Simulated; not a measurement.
Species: Ar. Configuration: [Ne] 3s2 3p5 4p1 (not the ground configuration). All-electron calculation, non-relativistic Kohn-Sham, exchange-only LDA, spin-polarised, spherical densities, point nucleus; open shells are filled with parallel spins first. Program: a radial shooting solver on a logarithmic mesh with Libxc functionals.

Local quantities along the radius. ELF = 1/(1 + alpha^2) is the electron localisation function; alpha = (tau - tau_W)/tau_unif compares the Pauli kinetic energy density with that of the uniform gas (summed over spins).

```
   r/bohr * ELF (the largest magnitude, 1, reaches the edge; | marks zero)
 0.007638 |                                                      *
  0.01011 |                                                      *
  0.01348 |                                                      *
  0.01798 |                                                      *
  0.02398 |                                                      *
  0.03198 |                                                      *
  0.04265 |                                                      *
  0.05689 |                                                     *
  0.07587 |                                               *
   0.1004 |                             *
   0.1339 |             *
   0.1786 |                  *
   0.2382 |                                     *
   0.3177 |                                             *
   0.4237 |                                             *
   0.5651 |                      *
   0.7538 |     *
   0.9973 |                            *
     1.33 |                                               *
    1.774 |                                             *
    2.366 |                              *
    3.156 |  *
    4.209 | *
    5.614 |                 *
    7.488 |                      *
    9.908 |               *
    13.21 |   *
    17.63 *
```

On this mesh the ELF has minima near r = 0.15, 0.75, 3.6 bohr, which separate the shells, and maxima near 0.37 (0.86), 1.5 (0.87), 7.5 (0.42).

Self-consistent cycle (total energy in hartree, residual of the potential): 1: -524.021441, 1e+00; 2: -524.053294, 8e-01; 3: -524.076009, 4e-02; 4: -524.076160, 7e-03; 5: -524.076168, 5e-04; 6: -524.076169, 3e-04; 7: -524.076169, 4e-05; 8: -524.076169, 3e-06; 9: -524.076169, 1e-06; 10: -524.076169, 5e-07; 11: -524.076169, 2e-07; 12: -524.076169, 2e-09.

Timing: the run behind this took 0.15 s (wall time) on one thread (processor not recorded).
